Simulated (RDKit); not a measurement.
Input for RDKit: UFF on H2PbS2 (SMILES [SH][Pb][SH]), a point of a torsion scan.

```python
from rdkit import Chem
from rdkit.Chem import AllChem, rdDetermineBonds

blocks = [
'''5

S     1.96280212   -0.51427196   -0.49242933
Pb   -0.38983855   -1.28410619    0.04158538
S     0.08458152   -3.75139960   -0.09524053
H     1.73126023    0.78805146   -0.42442102
H     1.36928015   -3.70629198   -0.39157373
''',
]
mol = None
for b in blocks:
    f = Chem.MolFromXYZBlock(b)
    rdDetermineBonds.DetermineBonds(f, charge=0)
    mol = f if mol is None else Chem.CombineMols(mol, f)
Chem.SanitizeMol(mol)
print(Chem.MolToSmiles(Chem.RemoveHs(mol)))
ff = AllChem.UFFGetMoleculeForceField(mol, vdwThresh=100.0, ignoreInterfragInteractions=False)
e = ff.CalcEnergy()
print(f'UFF energy {e:.6f} kcal/mol')
```

Program output:

```
UFFTYPER: Warning: hybridization set to SP3 for atom 1
UFFTYPER: Unrecognized atom type: Pb3+3 (1)
[H]/[S+]=[Pb-]/[SH]
UFF energy 7.623883 kcal/mol
```

The run finished, but UFF has no parameters for the atom type given to lead (Pb3+3), so the energy can't be trusted. Bond perception from the coordinates also gave a charge-separated S⁺=Pb⁻ double bond in place of one of the two Pb–S single bonds of [SH][Pb][SH].

Cost: about 0.010 core-seconds (a rough figure).
